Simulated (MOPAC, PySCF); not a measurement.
C6H12Ni with the pieces (SMILES) C=C, neutral singlet in the gas phase. The multiplicity was assumed; other spin states weren't computed. The geometry has D3h symmetry (within 0.05 Å) and had no frequency check at the DFT level, so a distortion to lower symmetry isn't ruled out.

Cartesian coordinates (Å):
```xyz
19

Ni     0.0000     0.0000     0.0000
C      1.8996     0.6967    -0.0064
C      1.8991    -0.6981    -0.0050
H      2.1179     1.2488     0.9148
H      2.1120     1.2470    -0.9300
H      2.1167    -1.2486     0.9173
H      2.1113    -1.2504    -0.9276
C     -1.5531     1.2967     0.0053
C     -0.3449     1.9937     0.0009
H     -2.1347     1.2076     0.9299
H     -2.1416     1.2076    -0.9149
H      0.0284     2.4556     0.9220
H      0.0218     2.4554    -0.9229
C     -0.3464    -1.9934     0.0016
C     -1.5541    -1.2955     0.0036
H      0.0250    -2.4551     0.9235
H      0.0214    -2.4560    -0.9214
H     -2.1375    -1.2058     0.9270
H     -2.1407    -1.2062    -0.9178
```
Charge 0, multiplicity 1.

All levels are single points at this geometry (r2SCAN-D4/def2-SVP); Pople sets use spherical d functions. Orbital energies aren't observables, and empty levels follow the basis.

PBE/6-31G* (LANL2DZ on Ni) in PySCF gives HOMO (eV) = -4.06.

Question: Estimate the HOMO (eV) from each of these levels: B3LYP-D3(BJ)/def2-TZVP in PySCF; PBE-D3(BJ)/def2-TZVP in PySCF; TPSSh-D3(BJ)/def2-TZVP in PySCF; B3LYP/6-31G* (LANL2DZ on Ni) in PySCF; HF/6-31G* (LANL2DZ on Ni) in PySCF; PM6 in MOPAC; PM7 in MOPAC.

Answer: 
| level | HOMO (eV) |
|---|---|
| B3LYP-D3(BJ)/def2-TZVP in PySCF | -5.60 |
| PBE-D3(BJ)/def2-TZVP in PySCF | -4.29 |
| TPSSh-D3(BJ)/def2-TZVP in PySCF | -4.82 |
| B3LYP/6-31G* (LANL2DZ on Ni) in PySCF | -5.39 |
| HF/6-31G* (LANL2DZ on Ni) in PySCF | -8.97 |
| PM6 in MOPAC | -7.59 |
| PM7 in MOPAC | -6.09 |
